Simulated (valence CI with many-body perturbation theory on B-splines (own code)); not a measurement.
E1 line list for Pa76+

Computed by configuration interaction combined with many-body perturbation theory (CI+MBPT): five valence electrons over a frozen Dirac-Fock core [Ne], a basis of 11 s, 11 p, 10 d, 8 f, 5 g, 2 h functions for each j, with the one-electron correlation potential Σ1 (screened to all orders), the two-electron term Σ2, the three-electron term Σ3, Breit, model QED; selected single and double excitations, second order for the rest, scaled by the run's own slope (own B-spline code, finite nucleus).

No measured spectrum was set against this ion. As an estimate, large intervals hold to a few tenths of a per cent, small ones and those within an open d or f shell to about a per cent. Among the levels kept, up to 3300 cm⁻¹ of a level comes from second order outside the variational space, and about a tenth of that is noise between levels of different J, which matters for small intervals.

Lines 51 to 100 of 593 in falling wavelength, among levels below 214.47 Ry, chosen from the strongest by gf and those to the six lowest levels. Wavelengths and rates use the calculated energies. Electric multipoles are in the length gauge, E1 and E2 with the static RPA response of the core. Weak lines are less certain than strong ones. Lines between different terms over intervals too small for the method are left out, as are lines whose strength nearly cancels. The highest levels of a list are the least certain.

Levels are named by their leading jj configuration (3d3/2^4 stands for four electrons in 3d with j = 3/2), which in mixed levels can hold well under half, so a name can repeat and another be missing. Letters in brackets count levels of one name in rising energy.

| λ vac (Å) | Upper | Lower | A (s⁻¹) | log gf | Branch % |
| --- | --- | --- | --- | --- | --- |
| 46.27 | (3s^2 3p1/2 3p3/2 3d3/2) J=3/2 [a] | (3s^2 3p1/2 3p3/2^2) J=1/2 | 5.30e+09 | -2.17 | 0.3 |
| 45.93 | (3s 3p1/2^2 3p3/2 3d5/2) J=5/2 [b] | (3s^2 3p1/2 3p3/2 3d5/2) J=5/2 [b] | 2.90e+10 | -1.26 | 1.0 |
| 45.75 | (3s 3p1/2 3p3/2^3) J=3/2 [b] | (3s^2 3p3/2^3) J=3/2 | 4.56e+10 | -1.24 | 0.3 |
| 45.63 | (3s 3p1/2^2 3d5/2^2) J=7/2 | (3s^2 3p1/2 3d5/2^2) J=7/2 | 2.89e+10 | -1.14 | 1.8 |
| 44.91 | (3p1/2^2 3p3/2^2 3d3/2) J=5/2 | (3s 3p1/2 3p3/2^2 3d3/2) J=7/2 [b] | 4.73e+10 | -1.07 | 0.3 |
| 44.89 | (3s 3p1/2^2 3d3/2 3d5/2) J=5/2 [b] | (3s^2 3p1/2 3d3/2 3d5/2) J=7/2 [a] | 3.49e+10 | -1.20 | 3.8 |
| 44.87 | (3s 3p1/2^2 3p3/2 3d3/2) J=5/2 [b] | (3s^2 3p1/2 3p3/2 3d3/2) J=7/2 | 7.60e+10 | -0.86 | 2.1 |
| 44.65 | (3s 3p1/2 3p3/2 3d3/2^2) J=9/2 | (3s 3p1/2 3p3/2^2 3d3/2) J=7/2 [b] | 1.80e+10 | -1.27 | 0.5 |
| 44.62 | (3s 3p1/2 3p3/2^2 3d5/2) J=9/2 [c] | (3s^2 3p3/2^2 3d5/2) J=9/2 | 4.95e+10 | -0.83 | 0.6 |
| 44.61 | (3s 3p1/2 3p3/2^2 3d5/2) J=7/2 [c] | (3s^2 3p3/2^2 3d5/2) J=9/2 | 5.72e+10 | -0.87 | 0.6 |
| 44.40 | (3s 3p1/2^2 3p3/2^2) J=3/2 | (3s^2 3p1/2 3p3/2^2) J=3/2 | 3.04e+10 | -1.44 | 0.9 |
| 44.23 | (3s 3p1/2 3p3/2^2 3d3/2) J=3/2 [b] | (3s 3p1/2 3p3/2^3) J=5/2 | 1.12e+11 | -0.88 | 1.0 |
| 44.18 | (3s 3p1/2^2 3d3/2 3d5/2) J=3/2 [b] | (3s^2 3p1/2 3d3/2 3d5/2) J=5/2 [a] | 5.08e+10 | -1.23 | 5.4 |
| 44.08 | (3s^2 3p1/2 3p3/2 3d3/2) J=5/2 [a] | (3s^2 3p1/2 3p3/2^2) J=5/2 | 1.43e+10 | -1.60 | 78.2 |
| 44.06 | (3s 3p1/2^2 3p3/2 3d5/2) J=7/2 [b] | (3s^2 3p1/2 3p3/2 3d5/2) J=9/2 | 6.84e+10 | -0.80 | 1.1 |
| 43.99 | (3s 3p1/2 3p3/2 3d3/2^2) J=5/2 [a] | (3s 3p1/2 3p3/2^2 3d3/2) J=7/2 [a] | 4.26e+10 | -1.13 | 1.7 |
| 43.83 | (3s 3p1/2 3p3/2 3d3/2^2) J=5/2 [e] | (3s^2 3p3/2 3d3/2^2) J=7/2 | 5.93e+10 | -0.99 | 0.1 |
| 43.74 | (3s 3p1/2 3p3/2^2 3d3/2) J=5/2 [e] | (3s^2 3p3/2^2 3d3/2) J=7/2 | 6.90e+10 | -0.93 | 0.3 |
| 43.64 | (3s 3p1/2 3p3/2^2 3d5/2) J=5/2 [c] | (3s^2 3p3/2^2 3d5/2) J=7/2 | 4.17e+10 | -1.15 | 0.4 |
| 43.25 | (3s 3p1/2^2 3p3/2^2) J=1/2 | (3s^2 3p1/2 3p3/2^2) J=3/2 | 4.34e+08 | -3.61 | 0.0 |
| 43.03 | (3s 3p1/2^2 3d3/2^2) J=5/2 | (3s 3p1/2^2 3p3/2 3d3/2) J=3/2 [b] | 3.66e+10 | -1.22 | 24.7 |
| 42.99 | (3s^2 3p1/2 3p3/2 3d3/2) J=3/2 [a] | (3s^2 3p1/2 3p3/2^2) J=5/2 | 4.81e+10 | -1.27 | 2.3 |
| 42.77 | (3p1/2^2 3p3/2^2 3d3/2) J=7/2 | (3s 3p1/2 3p3/2^2 3d3/2) J=9/2 | 1.40e+11 | -0.51 | 1.3 |
| 42.12 | (3s 3p1/2^2 3p3/2 3d3/2) J=1/2 [b] | (3s^2 3p1/2 3p3/2 3d3/2) J=3/2 [a] | 1.03e+11 | -1.26 | 1.5 |
| 42.03 | (3p1/2^2 3p3/2^2 3d3/2) J=1/2 | (3s 3p1/2 3p3/2^2 3d3/2) J=3/2 [b] | 1.41e+11 | -1.13 | 1.3 |
| 41.94 | (3s^2 3p1/2 3p3/2 3d3/2) J=5/2 [a] | (3s^2 3p1/2 3p3/2^2) J=3/2 | 4.83e+08 | -3.12 | 2.6 |
| 41.81 | (3s^2 3p1/2 3p3/2 3d3/2) J=7/2 | (3s^2 3p1/2 3p3/2^2) J=5/2 | 3.98e+09 | -2.08 | 94.0 |
| 41.69 | (3s 3p1/2^2 3p3/2 3d5/2) J=7/2 [b] | (3s^2 3p1/2 3p3/2 3d5/2) J=7/2 [a] | 3.27e+10 | -1.17 | 0.5 |
| 41.28 | (3s^2 3p1/2^2 3d3/2) J=3/2 | (3s^2 3p1/2^2 3p3/2) J=3/2 | 2.16e+10 | -1.66 | 100.0 |
| 41.20 | (3s^2 3p1/2 3p3/2 3d3/2) J=1/2 [a] | (3s^2 3p1/2 3p3/2^2) J=3/2 | 1.00e+10 | -2.29 | 24.0 |
| 40.95 | (3s^2 3p1/2 3p3/2 3d3/2) J=3/2 [a] | (3s^2 3p1/2 3p3/2^2) J=3/2 | 7.46e+07 | -4.12 | 0.0 |
| 39.32 | (3p1/2^2 3p3/2^2 3d3/2) J=5/2 | (3s 3p1/2 3p3/2^2 3d3/2) J=7/2 [a] | 5.33e+10 | -1.13 | 0.3 |
| 38.44 | (3s^2 3p1/2 3d3/2 3d5/2) J=9/2 | (3s^2 3p1/2 3p3/2 3d5/2) J=9/2 | 2.65e+10 | -1.23 | 3.0 |
| 37.08 | (3s^2 3p1/2 3p3/2 3d3/2) J=1/2 [b] | (3s^2 3p1/2 3p3/2^2) J=1/2 | 3.52e+09 | -2.84 | 0.0 |
| 36.71 | (3s^2 3p1/2 3p3/2 3d3/2) J=5/2 [b] | (3s^2 3p1/2 3p3/2^2) J=5/2 | 5.64e+09 | -2.16 | 0.0 |
| 36.63 | (3s^2 3p1/2 3p3/2 3d3/2) J=3/2 [b] | (3s^2 3p1/2 3p3/2^2) J=1/2 | 2.65e+09 | -2.67 | 0.0 |
| 35.60 | (3s 3p1/2^2 3d3/2 3d5/2) J=9/2 | (3s 3p1/2^2 3p3/2 3d5/2) J=9/2 | 3.08e+10 | -1.23 | 3.3 |
| 35.21 | (3s^2 3p1/2 3p3/2 3d3/2) J=5/2 [b] | (3s^2 3p1/2 3p3/2^2) J=3/2 | 1.03e+09 | -2.94 | 0.0 |
| 34.54 | (3s^2 3p1/2 3p3/2 3d3/2) J=3/2 [b] | (3s^2 3p1/2 3p3/2^2) J=5/2 | 8.20e+09 | -2.23 | 0.0 |
| 33.58 | (3s^2 3p1/2 3p3/2 3d3/2) J=1/2 [b] | (3s^2 3p1/2 3p3/2^2) J=3/2 | 1.51e+10 | -2.29 | 0.1 |
| 33.21 | (3s^2 3p1/2 3p3/2 3d3/2) J=3/2 [b] | (3s^2 3p1/2 3p3/2^2) J=3/2 | 8.58e+08 | -3.25 | 0.0 |
| 28.11 | (3s 3p1/2^2 3d5/2^2) J=7/2 | (3s^2 3p1/2 3d3/2 3d5/2) J=5/2 [b] | 9.61e+10 | -1.04 | 6.0 |
| 27.77 | (3s^2 3p1/2 3p3/2^2) J=5/2 | (3s^2 3p1/2^2 3d5/2) J=5/2 | 1.66e+08 | -3.94 | 3.2 |
| 25.28 | (3s^2 3p1/2 3p3/2 3d5/2) J=3/2 [a] | (3s^2 3p1/2 3p3/2^2) J=1/2 | 5.70e+09 | -2.66 | 0.8 |
| 25.21 | (3s 3p1/2^2 3d3/2 3d5/2) J=7/2 [b] | (3s^2 3p1/2 3d3/2^2) J=5/2 | 2.40e+11 | -0.74 | 25.5 |
| 25.15 | (3s^2 3p1/2 3p3/2 3d5/2) J=7/2 [a] | (3s^2 3p1/2 3p3/2^2) J=5/2 | 2.87e+09 | -2.66 | 37.6 |
| 24.73 | (3s 3p1/2^2 3d5/2^2) J=7/2 | (3s^2 3p1/2 3d3/2 3d5/2) J=5/2 [a] | 1.28e+11 | -1.03 | 8.0 |
| 24.68 | (3s 3p1/2^2 3d5/2^2) J=5/2 | (3s 3p1/2^2 3p3/2 3d5/2) J=3/2 [b] | 2.07e+11 | -0.94 | 11.9 |
| 24.56 | (3s 3p1/2^2 3d5/2^2) J=9/2 | (3s 3p1/2^2 3p3/2 3d5/2) J=7/2 [b] | 1.92e+11 | -0.76 | 12.6 |
| 24.48 | (3s^2 3p3/2^2 3d5/2) J=1/2 | (3s^2 3p3/2^3) J=3/2 | 3.52e+11 | -1.20 | 79.0 |

The calculation behind this took 2.6 min (wall time) on one thread of Arm Neoverse V1. The host was shared with other jobs.
